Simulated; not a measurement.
Minus the highest occupied eigenvalue as an estimate of the ionisation energy, Pd20+ to Pd39+. The LB94 potential has the -1/r tail that LDA and GGA lack but no energy functional. Method: non-relativistic Kohn-Sham, LB94 model potential, spin-polarised, spherical densities, point nucleus; open shells are filled with parallel spins first (spin-orbit coupling, left out, can overturn this in heavy ions); relativity is left out, which matters for an element this heavy; computed with a radial shooting solver on a logarithmic mesh with Libxc functionals.

| species | configuration | HOMO | -e(HOMO) (eV) | <r> (bohr) | IE, NIST (eV) | kind |
|---|---|---|---|---|---|---|
| Pd20+ | [Ar] 3d8 | 3d down | 932.32 | 0.337 | 933 | theory |
| Pd21+ | [Ar] 3d7 | 3d down | 996.26 | 0.331 | 1000 | theory |
| Pd22+ | [Ar] 3d6 | 3d down | 1061.5 | 0.326 | 1065 | theory |
| Pd23+ | [Ar] 3d5 | 3d up | 1142.5 | 0.321 | 1145 | theory |
| Pd24+ | [Ar] 3d4 | 3d up | 1211.8 | 0.316 | 1218 | theory |
| Pd25+ | [Ar] 3d3 | 3d up | 1282.5 | 0.312 | 1290 | theory |
| Pd26+ | [Ar] 3d2 | 3d up | 1354.5 | 0.307 | 1366 | theory |
| Pd27+ | [Ar] 3d1 | 3d up | 1427.8 | 0.303 | 1438 | theory |
| Pd28+ | [Ar] | 3p | 1633.6 | 0.340 | 1644 | semi-emp. |
| Pd29+ | [Ne] 3s2 3p5 | 3p down | 1700.2 | 0.337 | 1706 | semi-emp. |
| Pd30+ | [Ne] 3s2 3p4 | 3p down | 1767.3 | 0.334 | 1781 | semi-emp. |
| Pd31+ | [Ne] 3s2 3p3 | 3p up | 1845.9 | 0.332 | 1869 | semi-emp. |
| Pd32+ | [Ne] 3s2 3p2 | 3p up | 1915.1 | 0.329 | 1962 | semi-emp. |
| Pd33+ | [Ne] 3s2 3p1 | 3p up | 1984.8 | 0.325 | 2016 | semi-emp. |
| Pd34+ | [Ne] 3s2 | 3s | 2126.7 | 0.338 | 2181 | semi-emp. |
| Pd35+ | [Ne] 3s1 | 3s up | 2197.9 | 0.336 | 2248.9 | semi-emp. |
| Pd36+ | [Ne] | 2p | 5235.2 | 0.120 | 5284 | semi-emp. |
| Pd37+ | [He] 2s2 2p5 | 2p down | 5422.4 | 0.119 | 5475 | semi-emp. |
| Pd38+ | [He] 2s2 2p4 | 2p down | 5609.1 | 0.118 | 5683 | semi-emp. |
| Pd39+ | [He] 2s2 2p3 | 2p up | 5845.7 | 0.117 | 5880 | semi-emp. |

Reference values: NIST Atomic Spectra Database (exp. = measured, semi-emp. = semi-empirical, theory = theoretical value adopted there). Relativity is left out here, which matters for elements this heavy. Open shells are spherical and high-spin; term and fine-structure splittings are not resolved. For the highly charged ions the gap to NIST does not measure LB94 alone. Relativity, which these runs lack, binds the s electron of Pd35+ more strongly by about 44 eV (Dirac minus Schroedinger energy of a one-electron ion with the same level; inner penetration adds to it), while NIST minus -e(HOMO) is 50.929 eV. Steps in the NIST column where removal passes from j = l + 1/2 to j = l - 1/2 have no counterpart in these runs.

Cost: 20 timed runs behind this took 0.04 to 0.08 s of wall time each (median 0.06 s), on one thread (processor not recorded).
